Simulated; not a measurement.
Consider the redistribution: `[OH][Sn]([F])([F])[F]` + `[SiH3][CH2][GaH][SH]` → `[OH][Sn]([F])([F])[SiH3]` + `F[CH2][GaH][SH]`.

Gas-phase electronic energies from the program, PBE0-D4/def2-TZVP geometries. CBS: MP2 limit from def2 TZ/QZ plus the TZ coupled-cluster correction, frozen cores. Functionals use def2-TZVPP. def2 core potentials past Kr. For Ga, Sn outer-core shells are correlated without core-valence functions, which leaves a few kJ/mol of doubt a bond. Scalar relativity is left out up to krypton. Each species was taken in one conformer, which may not be the lowest.

```csv
species,ωB97M-V energy (Eh)
`[OH][Sn]([F])([F])[F]`,-589.80309
`[SiH3][CH2][GaH][SH]`,-2654.74394
`[OH][Sn]([F])([F])[SiH3]`,-781.19300
`F[CH2][GaH][SH]`,-2463.31539
```

Task: Work out ΔE.

Result: ΔE = (-781.19300) + (-2463.31539) − (-589.80309) − (-2654.74394) = 0.03864 Eh = +24.2 kcal/mol. CCSD(T)/CBS gives +27.1 kcal/mol.

Largest T1 diagnostic among the species: 0.015.

In def2-TZVPP, CCSD(T) changes the Hartree–Fock value by +1.3 kcal/mol (the triples alone add +0.6 kcal/mol) and MP2 changes it by +4.0 kcal/mol. The D4 term adds +1.3 kcal/mol with B3LYP and +0.7 kcal/mol with PBE0; it sums over pairs of atoms, weighted by their polarisabilities, and B3LYP, whose exchange is more repulsive, gets the larger term.

B3LYP here is the variant with VWN-RPA as its local correlation; programs differ in this.

Wall-clock times of runs on species here (6 to 11 atoms): PBE0-D4/def2-TZVPP single point (4 runs), 0.95 to 5.5 s each; wB97M-V/def2-TZVPP single point (4 runs), 3 to 21 s each; PBE0-D4/def2-TZVP relaxation (4 runs), 7.5 to 52 s each; PBE0-D4/def2-TZVP vibrational analysis (2 runs), 60 s to 4.3 min each. They ran on 4 threads of various AMD EPYC and Arm Neoverse processors. The hosts were shared with other jobs. The program was a development build.
